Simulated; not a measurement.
Results of a calculation; reference values are marked as such.
Species: neutral iodine. Configuration: [Kr] 4d10 5s1 5p6 (not the ground configuration).

Code: a radial shooting solver on a logarithmic mesh with Libxc functionals. Model: Dirac Kohn-Sham, LDA (Slater exchange, Perdew-Wang correlation), spin-unpolarised, spherical densities, finite nucleus; Fermi nuclear charge, rms radius 4.75 fm.

Energy parts (eV):
part                       energy
total                 -193544.188
kinetic                205076.361
electron-nucleus      -470457.619
Hartree                 76617.365
exchange-correlation    -4780.294

Orbitals (lengths in bohr, moments of r in powers of bohr):
\begin{tabular}{lrrrrrrr}
orbital & occ. & eigenvalue (eV) & <r> & <1/r> & <r^2> & <r^4> & small-component weight \\ \hline
1s1/2 & 2 & -32922.84 & 0.02725 & 56.78 & 0.001006 & 2.650e-06 & 3.80e-02 \\
2s1/2 & 2 & -5087.203 & 0.1168 & 13.25 & 0.01616 & 0.0004506 & 8.13e-03 \\
2p1/2 & 2 & -4775.793 & 0.09851 & 13.24 & 0.01194 & 0.0002873 & 8.17e-03 \\
2p3/2 & 4 & -4477.473 & 0.1042 & 12.21 & 0.01323 & 0.0003447 & 7.76e-03 \\
3s1/2 & 2 & -1027.399 & 0.3143 & 4.722 & 0.1130 & 0.01946 & 2.40e-03 \\
3p1/2 & 2 & -898.3613 & 0.3043 & 4.637 & 0.1077 & 0.01852 & 2.35e-03 \\
3p3/2 & 4 & -842.2449 & 0.3159 & 4.382 & 0.1158 & 0.02133 & 2.24e-03 \\
3d3/2 & 4 & -613.9233 & 0.2867 & 4.239 & 0.09736 & 0.01735 & 2.12e-03 \\
3d5/2 & 6 & -602.1094 & 0.2903 & 4.174 & 0.09972 & 0.01814 & 2.09e-03 \\
4s1/2 & 2 & -181.3153 & 0.7400 & 1.905 & 0.6193 & 0.5659 & 6.94e-04 \\
4p1/2 & 2 & -136.2292 & 0.7726 & 1.795 & 0.6808 & 0.7073 & 6.31e-04 \\
4p3/2 & 4 & -125.1869 & 0.8012 & 1.711 & 0.7322 & 0.8188 & 5.95e-04 \\
4d3/2 & 4 & -52.5949 & 0.9143 & 1.457 & 0.9795 & 1.650 & 4.51e-04 \\
4d5/2 & 6 & -50.8667 & 0.9259 & 1.436 & 1.005 & 1.738 & 4.42e-04 \\
5s1/2 & 1 & -18.3538 & 1.942 & 0.6763 & 4.278 & 28.39 & 1.20e-04 \\
5p1/2 & 2 & -8.5074 & 2.347 & 0.5558 & 6.358 & 68.04 & 8.22e-05 \\
5p3/2 & 4 & -7.4303 & 2.470 & 0.5258 & 7.050 & 84.27 & 7.42e-05 \\
\end{tabular}

The highest occupied level is 5p3/2 at -7.430 eV. The density falls to 0.001 e/bohr^3 at r = 4.55 bohr.

Cost: the run behind this took 0.15 s of wall time on one thread of Arm Neoverse N1. The host was shared with other jobs.
